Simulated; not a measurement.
Values are calculated unless marked as measured or tabulated.
Problem. Code: a radial shooting solver on a logarithmic mesh with Libxc functionals. Model: scalar-relativistic Kohn-Sham, BLYP, spin-polarised, spherical densities, finite nucleus; open shells are filled with parallel spins first (spin-orbit coupling, left out, can overturn this in heavy ions); Fermi nuclear charge, rms radius of each element as measured or else 0.836 A^(1/3) + 0.57 fm. Each species is in its NIST ground configuration. Rank Hf3+, Ti3+, Rf3+, Zr3+ by Delta-SCF ionisation energy (eV), largest first.

Solution. Ti3+ 43.520, Zr3+ 34.342, Hf3+ 33.068, Rf3+ 32.414.

Cost: 8 timed runs behind this needed 0.16 to 0.47 s of wall time each (median 0.3 s), on one thread (processor not recorded).
